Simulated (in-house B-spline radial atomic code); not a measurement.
Inner levels of californium as electrons are removed. A shift is the extra binding of the orbital against the neutral atom ([Rn] 5f10 7s2). Computed with a B-spline radial code for spherical atoms: non-relativistic Hartree-Fock, average of the configuration, point nuclei.

This level leaves out relativity, spin-orbit splitting included, which matters for heavy ions.

```
  ion  configuration  shift of 2s (eV)  shift of 3s (eV)  shift of 2p (eV)  radius of 2s (bohr)  radius of 3s (bohr)  radius of 2p (bohr)  Σ<r²> (bohr²)  change of density at nucleus (bohr⁻³)
Cf69+  [Ar] 3d10 4s1           4431.21           4144.77           4452.95             0.064181              0.15506             0.054122        0.51655                               -1158.72
Cf70+      [Ar] 3d10           4540.36           4240.51           4565.03             0.064176              0.15496             0.054112        0.41894                               -4132.16
Cf71+       [Ar] 3d9           4759.13           4399.97           4787.67             0.064131              0.15439              0.05407        0.39692                               -3892.85
Cf72+       [Ar] 3d8           4979.75           4560.51           5012.28             0.064085              0.15382             0.054028        0.37537                               -3650.32
Cf73+       [Ar] 3d7           5202.22           4722.12           5238.86             0.064038              0.15325             0.053984        0.35427                               -3404.58
Cf74+       [Ar] 3d6           5426.53           4884.79            5467.4              0.06399              0.15269              0.05394         0.3336                                -3155.6
Cf75+       [Ar] 3d5           5652.68           5048.54           5697.89             0.063941              0.15213             0.053895        0.31336                                -2903.4
Cf76+       [Ar] 3d4           5880.65           5213.35           5930.34             0.063892              0.15157             0.053849        0.29353                               -2647.97
Cf77+       [Ar] 3d3           6110.44           5379.22           6164.72             0.063842              0.15102             0.053803        0.27411                               -2389.33
Cf78+       [Ar] 3d2           6342.05           5546.16           6401.05             0.063791              0.15047             0.053756        0.25507                               -2127.44
Cf79+       [Ar] 3d1           6575.47           5714.15           6639.31              0.06374              0.14992             0.053708        0.23643                               -1862.31
Cf80+   [Ne] 3s2 3p6           6810.68           5883.21           6879.51             0.063687              0.14938              0.05366        0.21815                               -1593.95
Cf81+   [Ne] 3s2 3p5           7022.76           6031.99            7097.1             0.063637              0.14898             0.053653        0.19429                                -1311.2
Cf82+   [Ne] 3s2 3p4           7236.05           6181.49           7316.02             0.063586              0.14858             0.053612        0.17076                               -1025.77
Cf83+   [Ne] 3s2 3p3           7450.55            6331.7           7536.23             0.063535              0.14818             0.053571        0.14753                                -737.63
Cf84+   [Ne] 3s2 3p2           7666.26           6482.63           7757.75             0.063483              0.14779             0.053529        0.12462                                 -446.8
Cf85+   [Ne] 3s2 3p1           7883.17           6634.27           7980.56             0.063431              0.14739             0.053487        0.10201                                -153.27
Cf86+       [Ne] 3s2           8101.28           6786.63           8204.67             0.063378                0.147             0.053444       0.079698                                 142.97
```

Timing: 19 timed runs behind this took 0.02 to 0.13 s of wall time each (median 0.04 s), on one thread (processor not recorded).
